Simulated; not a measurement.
Reaction (substitution at a C–Se bond): `B[Se]C(N)O` + `SS` → `NC(O)SS` + `B[SeH]`

Gas-phase electronic energies from the program, PBE0-D4/def2-TZVP geometries. CCSD(T)/CBS adds triple-zeta CCSD(T) − MP2 to the extrapolated MP2 energy (def2 sets, frozen cores). This one scheme is used for every species. Functionals use def2-TZVPP. B3LYP here is the variant with VWN-RPA as its local correlation; programs differ in this. For Se outer-core shells are correlated without core-valence functions, which leaves a few kJ/mol of doubt a bond. Scalar relativity is left out up to krypton. One conformer a species, not always the lowest.

`B[Se]C(N)O`:

```xyz
11

B     0.073    1.935    0.747
Se    0.777    1.203   -0.833
C    -0.082   -0.608   -0.855
N     0.846   -1.509   -0.257
O    -1.375   -0.605   -0.352
H     0.448    3.025    1.045
H    -0.707    1.346    1.438
H    -0.181   -0.843   -1.915
H     1.091   -1.241    0.687
H     0.471   -2.451   -0.251
H    -1.361   -0.253    0.546
```

`SS`:

```xyz
4

S     0.694    0.485   -0.741
S    -1.013    0.316    0.374
H     1.592    0.186    0.217
H    -1.272   -0.987    0.151
```

`NC(O)SS`:

Cartesian coordinates in Å:
```
N 0.311 1.286 0.160
C 0.146 0.010 0.762
O 1.201 -0.824 0.395
S -1.423 -0.895 0.377
S -1.452 -0.803 -1.653
H 0.133 1.220 -0.840
H -0.323 1.968 0.556
H 0.073 0.131 1.852
H 1.971 -0.250 0.312
H -0.638 -1.843 -1.921
```

`B[SeH]`:

Z-matrix (Å, degrees):
```
B
Se 1 1.899
H 1 1.189 2 121.0
H 1 1.191 2 115.7 3 180.0
H 2 1.470 1 97.7 3 0.0
```

(1) Is it downhill or uphill in electronic energy at CCSD(T)/CBS, and by how much? (Estimate.)

(2) What do these levels give: B3LYP-D4, B2PLYP, HF/def2-TZVPP, MP2/def2-TZVPP, CCSD/def2-TZVPP, MP2/CBS(def2)? (An estimate is asked.)

Largest T1 diagnostic among the species: 0.013.

Answers

(1) The calculation gave: Downhill: ΔE = -0.17 eV.

(2) The calculation gave: B3LYP-D4 -0.17, B2PLYP -0.17, HF/def2-TZVPP -0.23, MP2/def2-TZVPP -0.17, CCSD/def2-TZVPP -0.16, MP2/CBS(def2) -0.19 eV.

In def2-TZVPP, CCSD(T) changes the Hartree–Fock value by +0.08 eV (the triples alone add +0.00 eV) and MP2 changes it by +0.07 eV.

Wall times of runs on species here (4 to 11 atoms): PBE0-D4/def2-TZVPP single point (4 runs), 0.65 to 14 s each; B3LYP-D4/def2-TZVPP single point (4 runs), 0.85 to 13 s each; PBE0-D4/def2-TZVP relaxation (4 runs), 4.2 s to 2.6 min each; PBE0-D4/def2-TZVP vibrational analysis (3 runs), 11 s to 6.7 min each; CCSD(T)/def2-TZVPP single point (4 runs), 2.1 s to 5.6 min each. They ran on 2 to 4 threads of Arm Neoverse V1 or Arm Neoverse V2 (where recorded). Some hosts were shared, and the program was a development build.
